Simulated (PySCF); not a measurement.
# C6H10N: g tensor and hyperfine couplings

Species: C6H10N (doublet state).
Geometry (GFN2-xTB, Å), atoms numbered from 1 in this order:
```xyz
17
C6H10N angstrom
C     -1.4703   -1.6303   -0.8700
C     -0.5013   -0.9293   -0.3222
C      0.5393   -1.2340    0.7287
C      0.9535    0.2105    0.6208
N      2.2757    0.6626    0.6616
C     -0.0230    0.4983   -0.4949
C     -1.0666    1.5850   -0.2387
H     -2.1188   -1.2091   -1.6204
H     -1.6568   -2.6553   -0.5940
H      1.2927   -1.9676    0.4193
H      0.1409   -1.5497    1.6974
H      2.3655    1.6619    0.5375
H      2.7929    0.3292    1.4638
H      0.4453    0.6832   -1.4722
H     -1.5523    1.4193    0.7201
H     -0.5984    2.5673   -0.2289
H     -1.8253    1.5699   -1.0177
```

The hyperfine couplings belong to this conformer and change with its torsions.

As a line formula: `C=C1C[C](N)[C@@H]1C` [radical].

Method: PySCF, UKS B3LYP, pcH-1 on C H N, non-relativistic, mean-field spin-orbit, GIAO. Isolated species at its GFN2-xTB geometry (one conformer only). The geometry wasn't refined by DFT: couplings that depend on bond lengths, twists or pyramidal angles can differ widely from those at the functional's own minimum. The SCF solution wasn't tested for stability.

- g1, g2, g3: 2.00209, 2.00276, 2.00320
- g_iso: 2.00268
- Form of g: rhombic: the two nearest values differ by 40 % of g3 − g1
- ⟨S²⟩: 0.7535 (exact 0.7500)
- HOMO–LUMO gap, α and β orbitals: 4.33, 5.94 eV
- Total energy: -289.33405 Eh

Hyperfine couplings atom by atom, in G; T1 to T3 are the principal values of the dipolar part; ρ(0) is the spin density at the nucleus (MHz turned into gauss with g_iso; 10 G = 1 mT):

```json
{"atom": "C1", "isotope": "13C", "a_iso": "2.5", "T1": "-0.8", "T2": "0.0", "T3": "0.8", "Mulliken spin population": "-0.01", "ρ(0) (bohr⁻³)": "0.0061"}
{"atom": "C2", "isotope": "13C", "a_iso": "3.1", "T1": "-0.8", "T2": "-0.3", "T3": "1.1", "Mulliken spin population": "0.01", "ρ(0) (bohr⁻³)": "0.0078"}
{"atom": "C3", "isotope": "13C", "a_iso": "-2.1", "T1": "-1.2", "T2": "-0.3", "T3": "1.6", "Mulliken spin population": "-0.05", "ρ(0) (bohr⁻³)": "-0.0053"}
{"atom": "C4", "isotope": "13C", "a_iso": "58.9", "T1": "-24.5", "T2": "-23.9", "T3": "48.4", "Mulliken spin population": "0.78", "ρ(0) (bohr⁻³)": "0.1467"}
{"atom": "N5", "isotope": "14N", "a_iso": "2.3", "T1": "-3.8", "T2": "-3.6", "T3": "7.4", "Mulliken spin population": "0.15", "ρ(0) (bohr⁻³)": "0.0198"}
{"atom": "C6", "isotope": "13C", "a_iso": "-1.5", "T1": "-1.2", "T2": "-0.4", "T3": "1.6", "Mulliken spin population": "-0.04", "ρ(0) (bohr⁻³)": "-0.0037"}
{"atom": "C7", "isotope": "13C", "a_iso": "19.7", "T1": "-1.0", "T2": "-0.9", "T3": "2.0", "Mulliken spin population": "0.02", "ρ(0) (bohr⁻³)": "0.0491"}
{"atom": "H8", "isotope": "1H", "a_iso": "0.1", "T1": "-0.4", "T2": "-0.4", "T3": "0.8", "Mulliken spin population": "0.00", "ρ(0) (bohr⁻³)": "0.0001"}
{"atom": "H9", "isotope": "1H", "a_iso": "0.3", "T1": "-0.4", "T2": "-0.4", "T3": "0.7", "Mulliken spin population": "0.00", "ρ(0) (bohr⁻³)": "0.0002"}
{"atom": "H10", "isotope": "1H", "a_iso": "25.2", "T1": "-1.5", "T2": "-0.9", "T3": "2.3", "Mulliken spin population": "0.05", "ρ(0) (bohr⁻³)": "0.0158"}
{"atom": "H11", "isotope": "1H", "a_iso": "28.0", "T1": "-2.0", "T2": "-1.4", "T3": "3.4", "Mulliken spin population": "0.03", "ρ(0) (bohr⁻³)": "0.0176"}
{"atom": "H12", "isotope": "1H", "a_iso": "3.4", "T1": "-4.2", "T2": "-2.2", "T3": "6.5", "Mulliken spin population": "0.00", "ρ(0) (bohr⁻³)": "0.0021"}
{"atom": "H13", "isotope": "1H", "a_iso": "2.7", "T1": "-4.3", "T2": "-2.1", "T3": "6.4", "Mulliken spin population": "0.00", "ρ(0) (bohr⁻³)": "0.0017"}
{"atom": "H14", "isotope": "1H", "a_iso": "21.1", "T1": "-1.5", "T2": "-1.0", "T3": "2.5", "Mulliken spin population": "0.05", "ρ(0) (bohr⁻³)": "0.0132"}
{"atom": "H15", "isotope": "1H", "a_iso": "-0.7", "T1": "-1.7", "T2": "-0.7", "T3": "2.4", "Mulliken spin population": "0.01", "ρ(0) (bohr⁻³)": "-0.0004"}
{"atom": "H16", "isotope": "1H", "a_iso": "-0.7", "T1": "-1.1", "T2": "-0.8", "T3": "1.9", "Mulliken spin population": "0.00", "ρ(0) (bohr⁻³)": "-0.0004"}
{"atom": "H17", "isotope": "1H", "a_iso": "0.3", "T1": "-0.8", "T2": "-0.7", "T3": "1.5", "Mulliken spin population": "0.00", "ρ(0) (bohr⁻³)": "0.0002"}
```

The largest Mulliken spin populations are on C4 (+0.78) and N5 (+0.15). The angles at C4 add up to 342.8°, so it is pyramidal.

Axes: g2 points within 7° of the C4–N5 bond.

Under fast tumbling the dipolar parts average out, and these isotropic splittings remain: 1 × 1H (H11, I = 1/2, 2 lines) with 2.80 mT, 1 × 1H (H10, I = 1/2, 2 lines) with 2.52 mT, 1 × 1H (H14, I = 1/2, 2 lines) with 2.11 mT, 2 × 1H (H12/H13, I = 1/2, 3 lines) with 0.31 mT, 1 × 14N (N5, I = 1, 3 lines) with 0.23 mT and 3 × 1H (H15/H16/H17, I = 1/2, 4 lines) with 0.04 mT.

Nuclei that the bonding pattern makes equivalent are averaged, as if the motion that swaps them (rotation, inversion, ring flip) were fast.

The 13C coupling of C4 (165.0 MHz) shows only in satellite lines or after enrichment, since that isotope makes up about 1.07 % of natural carbon.

Run time: the PySCF run behind this (17 atoms in its input) took 69 s on one thread of Arm Neoverse V1, with a peak memory of 1 GiB. The host was shared, so the time is rough.
